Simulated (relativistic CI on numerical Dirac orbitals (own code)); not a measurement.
**The 5f ions of charge 4+**

These numbers are calculated, not measured: Dirac-Coulomb-Breit CI, orbitals from a KLI potential per configuration, model QED (radiative potential, 1s self-energy scaled to tabulated hydrogen-like ionisation energies), unscaled Slater integrals (own radial code, finite nucleus).

Each species is treated in one configuration, given outside its closed core, with all valence electrons in the open shell. Radial values are for the open shell of highest l, unscaled and averaged over j; ζ includes the Breit term. Labels give the leading LS character, summed over repeated terms.

| Ion | Configuration | Its lowest level | LS weight (%) | F² (cm⁻¹) | F⁴ (cm⁻¹) | Next level | E (cm⁻¹) | g_J | g√(J(J+1)) |
| --- | --- | --- | --- | --- | --- | --- | --- | --- | --- |
| Pa⁴⁺ | 5f | 2F°_5/2 | 100 |  |  | 2F°_7/2 | 5500.9 | 0.856 | 2.53 |
| U⁴⁺ | 5f2 | 3H_4 | 91 | 74200 | 48360 | 3H_5 | 5686.4 | 0.818 | 3.66 |
| Np⁴⁺ | 5f3 | 4I°_9/2 | 88 | 77450 | 50540 | 4I°_11/2 | 5265.2 | 0.750 | 3.73 |
| Pu⁴⁺ | 5f4 | 5I_4 | 87 | 80540 | 52620 | 5I_5 | 4339.7 | 0.628 | 2.81 |
| Am⁴⁺ | 5f5 | 6H°_5/2 | 76 | 83510 | 54620 | 6H°_7/2 | 3540.8 | 0.370 | 1.09 |
| Cm⁴⁺ | 5f6 | 7F_0 | 56 | 86370 | 56530 | 7F_1 | 2678.7 |  | 0.00 |
| Bk⁴⁺ | 5f7 | 8S°_7/2 | 84 | 89130 | 58390 | J = 7/2 (mixed) | 25577 | 1.950 | 7.74 |
| Cf⁴⁺ | 5f8 | 7F_6 | 78 | 91820 | 60190 | 7F_5 | 5527 | 1.457 | 9.44 |
| Es⁴⁺ | 5f9 | 6H°_15/2 | 74 | 94450 | 61940 | 6H°_13/2 | 9057.2 | 1.291 | 10.31 |
| Fm⁴⁺ | 5f10 | 5I_8 | 78 | 97010 | 63650 | 5I_7 | 12275 | 1.219 | 10.34 |
| Md⁴⁺ | 5f11 | 4I°_15/2 | 91 | 99520 | 65330 | J = 9/2 (mixed) | 12010 | 1.187 | 9.47 |
| No⁴⁺ | 5f12 | 3H_6 | 97 | 102000 | 66970 | 3F_4 | 4680 | 1.161 | 7.53 |
| Lr⁴⁺ | 5f13 | 2F°_7/2 | 100 |  |  | 2F°_5/2 | 20842 | 1.142 | 4.53 |

Run times: 13 timed runs behind this took 0.19 to 0.41 s of wall time each (median 0.21 s), on one thread (processor not recorded).
